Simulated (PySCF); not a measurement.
Compound: C₄H₈OP₂Si.
Geometry (GFN2-xTB, Å), atoms numbered from 1 in this order:
```xyz
16
C4H8OP2Si angstrom
P     -1.689    1.734    1.515
Si    -1.205   -0.382    0.899
P     -2.210   -1.366   -0.872
C      0.620   -0.269    0.501
C      1.487   -0.988   -0.276
C      2.748   -0.362   -0.157
C      2.558    0.695    0.682
O      1.283    0.760    1.081
H     -1.448    2.279    0.261
H     -3.052    1.644    1.273
H     -1.443   -1.255    2.061
H     -3.490   -1.208   -0.371
H     -2.306   -0.213   -1.635
H      1.241   -1.852   -0.859
H      3.665   -0.653   -0.628
H      3.232    1.444    1.050
```

Vertical excitations from PySCF (density fitting, frozen core in the response, grid level 2 and gas phase unless stated; continuum runs use non-equilibrium linear response for the excitations) on a GFN2-xTB geometry. Reference run:

```tsv
settings	S1, eV (f)	S2, eV (f)	S3, eV (f)	S4, eV (f)	S5, eV (f)	S6, eV (f)	T1, eV (Tamm–Dancoff)	mean α (au)
PBE0/def2-SVPD, full TDDFT, 6 singlets	5.47 (0.220)	5.54 (0.118)	5.90 (0.103)	6.05 (0.123)	6.21 (0.017)	6.26 (0.018)	3.79	131.2
```

What do these settings give: (1) PBE0/MINI, energy threshold 1e-07 Eh, full TDDFT, 12 singlets; (2) PBE0/3-21G, energy threshold 1e-11 Eh, full TDDFT, 6 singlets?

```
                                                     settings    S1, eV (f)    S2, eV (f)    S3, eV (f)    S4, eV (f)    S5, eV (f)    S6, eV (f)  T1, eV (Tamm–Dancoff)  mean α (au)
PBE0/MINI, energy threshold 1e-07 Eh, full TDDFT, 12 singlets  5.73 (0.140)  6.14 (0.207)  6.67 (0.317)  6.79 (0.019)  7.13 (0.052)  7.24 (0.115)                      –         85.4
PBE0/3-21G, energy threshold 1e-11 Eh, full TDDFT, 6 singlets  5.63 (0.171)  5.95 (0.254)  6.55 (0.222)  6.60 (0.120)  6.74 (0.043)  6.86 (0.024)                   4.11        105.3
```

(1) S1 moves by +0.26 eV. (2) S1 moves by +0.16 eV. States are counted by energy in each run and needn't keep their character from row to row.

Give the leading configurations of S1 (H = HOMO, L = LUMO) and the HOMO–LUMO gap of each run.

| settings | S1 configurations (weight) | S1 (eV) | orbital gap (eV) | S1 − gap (eV) |
| --- | --- | --- | --- | --- |
| PBE0/def2-SVPD, full TDDFT, 6 singlets | H→L 0.89 | 5.47 | 6.20 | -0.73 |
| PBE0/MINI, energy threshold 1e-07 Eh, full TDDFT, 12 singlets | H→L 0.91 | 5.73 | 6.35 | -0.62 |
| PBE0/3-21G, energy threshold 1e-11 Eh, full TDDFT, 6 singlets | H→L 0.95 | 5.63 | 6.40 | -0.77 |

One conformer stands for the species.

Wall time of the runs with 16 atoms in the input: TDDFT PBE0/MINI, 7.1 s; TDDFT PBE0/3-21G, 14 s; TDDFT PBE0/def2-SVPD, 46 s. They ran on one thread of Arm Neoverse V1. Each time covers all that its run computed. The hosts were shared with other jobs.
